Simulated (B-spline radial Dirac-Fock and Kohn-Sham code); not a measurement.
## Scattering functions of Hg¹⁷⁺

System: Hg¹⁷⁺, configuration 1s2 2s2 2p6 3s2 3p6 3d10 4s2 4p6 4d10 4f14 5s2 5p1.

The run's input, task.json:

```json
{"items": [{
  "Z": 80,
  "q": 17,
  "cfg": [[1, 0, 2], [2, 0, 2], [2, 1, 6], [3, 0, 2], [3, 1, 6], [3, 2, 10], [4, 0, 2], [4, 1, 6], [4, 2, 10], [4, 3, 14], [5, 0, 2], [5, 1, 1]],
  "A": 202,
  "rrms": 5.4648,
  "do": ["scatter"],
  "s": [0.0, 0.06, 0.08, 0.09, 0.11, 0.13, 0.15, 0.18, 0.22, 0.26, 0.3, 0.36, 0.43, 0.51, 0.61, 0.72, 0.86, 1.02, 1.21, 1.44, 1.71, 2.03, 2.41],
  "pz": [0, 0.1, 0.14, 0.21, 0.3, 0.43, 0.61, 0.88, 1.3, 1.8, 2.6, 3.8, 5.4, 7.8, 11.0, 16.0, 23.0, 33.0, 48.0, 69.0, 99.0],
  "hv_scatter": [1000, 2000, 5000, 10000, 17479.3, 50000, 500000, 1000000]
}]}
```

Command: `python xray_run.py task.json out`

Model: configuration-average Dirac-Fock orbitals. Program: a radial finite-basis atomic code. f₀ is the Fourier transform of the spherical electron density, S the Waller-Hartree incoherent function, and s = sin θ/λ.

```tsv
s (Å⁻¹)	f₀	S
0	63.000	0.000
0.06	62.724	0.257
0.08	62.510	0.453
0.09	62.381	0.570
0.11	62.080	0.843
0.13	61.723	1.162
0.15	61.311	1.525
0.18	60.595	2.141
0.22	59.473	3.074
0.26	58.180	4.102
0.3	56.740	5.192
0.36	54.363	6.882
0.43	51.362	8.856
0.51	47.788	11.043
0.61	43.334	13.643
0.72	38.695	16.353
0.86	33.433	19.610
1.02	28.437	23.050
1.21	23.861	26.717
1.44	19.969	30.657
1.71	17.026	34.780
2.03	14.784	38.989
2.41	12.766	42.942
```

f₀ starts at the number of electrons, 63, and has fallen to half at s ≈ 0.92 Å⁻¹. The sum of ⟨r²⟩ over the electrons is 10.46 bohr².

Values without a named source are computed, but for edge energies of neutral atoms, which are taken from tables.
